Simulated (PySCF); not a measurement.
A mixed set of molecules.

All values: CAM-B3LYP/def2-SVPD (PySCF) at PBE0-D3(BJ)/def2-SVP geometries, gas phase, one conformer each. Core orbitals are frozen in the response; Δα² is half the sum of the squared differences of the principal polarisabilities. The calculation is non-relativistic, for bromine too.

**Question.** Rank by mean static polarisability, highest first.
A. `C[SiH2]/C=C/[SiH3]`
B. `C1CCC12[C@@H](Cl)C2`
C. `C1[SiH2]C[SiH]1C`
D. `[Be]([C]#C)[CH3]`
E. `CC[C@H]([SiH3])BP`
F. `[Br][K]`

**Answer.** E (16.08 Å³), A (14.06 Å³), C (12.93 Å³), B (11.89 Å³), D (7.30 Å³), F (6.64 Å³).

**Question.** Rank by vertical ionisation energy (ΔSCF), highest first.
A. `CC[C@H]([SiH3])BP`
B. `C#[C][Be][CH3]`
C. `C[SiH2]/C=C/[SiH3]`
D. `CC1[SiH2]C[SiH2]1`

**Answer.** B (10.80 eV), C (9.88 eV), D (9.45 eV), A (9.32 eV).

**Question.** Rank by dipole moment, lowest first.
A. potassium bromide (`[K][Br]`)
B. `[CH3:1][SiH2:2]/[CH:3]=[CH:4]/[SiH3:5]` with C1–Si2–C3–C4 1°
C. `[CH3:1][CH:2]1[SiH2:3][CH2:4][SiH2:5]1` with C1–C2–Si3–C4 -145°, C2–Si3–C4–Si5 18°, Si3–C4–Si5–C2 -18°, C1–C2–Si5–C4 145°
D. `[CH3:1][C:2](=[O:3])[C@@:4]12[C@@H:5]3[C@H:6]4[C@@H:7]([CH2:8][C@H:9]13)[C@@:10]24[F:11]` with C1–C2–C4–C5 135°
E. `[CH3:1][CH2:2][C@H:3]([SiH3:4])[BH:5][PH2:6]` with C1–C2–C3–Si4 -176°, C2–C3–B5–P6 -146°, C3–B5–P6–H -137° and -35°
F. `Cl[C@H]1CC12CCC2`

**Answer.** C (0.50 D), B (0.75 D), E (0.91 D), F (2.09 D), D (2.82 D), A (10.88 D).

All values together:

```
                                            SMILES    formula  μ (D)  HOMO (eV)  LUMO (eV)  α (Å³)  Δα (Å³)  electrons  α per electron (Å³)  ΔSCF removal energy (eV)
                                  C[SiH]1C[SiH2]C1   C3H10Si2   0.72      -8.77       1.17   12.93     3.27         56                0.231                      9.46
CC(=O)[C@@]12[C@@H]3[C@H]4[C@@H](C[C@@H]31)[C@]42F     C9H9FO   2.82      -8.37       0.55   14.03     3.45         80                0.175                         –
                                    C#[C][Be][CH3]     C3H4Be   0.31      -9.54       0.20    7.30     4.56         26                0.281                     10.80
                                           [K][Br]        KBr  10.88      -7.08      -1.07    6.64     1.59         54                0.123                         –
                                 CC1[SiH2]C[SiH2]1   C3H10Si2   0.50      -8.78       0.81   13.07     2.85         56                0.233                      9.45
                                  Cl[C@H]1CC12CCC2     C6H9Cl   2.09      -8.93       1.38   11.89     2.76         62                0.192                         –
                                C[SiH2]/C=C/[SiH3]   C3H10Si2   0.75      -9.19       0.27   14.06     6.10         56                0.251                      9.88
                                 [NH3+][B-](F)(F)F     BF3H3N   6.16     -11.99       0.17    4.06     0.32         42                0.097                         –
                                 CC[C@H]([SiH3])BP  C3H12BPSi   0.91      -8.52      -0.32   16.08     4.35         64                0.251                      9.32
```

Conformers: `[CH3:1][C:2](=[O:3])[C@@:4]12[C@@H:5]3[C@H:6]4[C@@H:7]([CH2:8][C@H:9]13)[C@@:10]24[F:11]` with C1–C2–C4–C5 135°; `[CH3:1][CH:2]1[SiH2:3][CH2:4][SiH2:5]1` with C1–C2–Si3–C4 -145°, C2–Si3–C4–Si5 18°, Si3–C4–Si5–C2 -18°, C1–C2–Si5–C4 145°; `[CH3:1][SiH2:2]/[CH:3]=[CH:4]/[SiH3:5]` with C1–Si2–C3–C4 1°; `[CH3:1][CH2:2][C@H:3]([SiH3:4])[BH:5][PH2:6]` with C1–C2–C3–Si4 -176°, C2–C3–B5–P6 -146°, C3–B5–P6–H -137° and -35°.

A dash marks a removal energy that wasn't run or isn't settled.

**Question.** By how much does the ΔSCF value exceed −ε(HOMO) over the species that have both?

**Answer.** By 0.67 to 1.26 eV, 0.82 eV on average, over 5 species.

Timing: 9 timed runs behind this (TDDFT CAM-B3LYP/def2-SVPD; inputs of 2 to 20 atoms) took 13 s to 2.4 min of wall time each (median 79 s), on 1 to 2 threads of various Arm Neoverse and Intel Xeon processors (where recorded). Some hosts were shared with other jobs, which can slow a run.
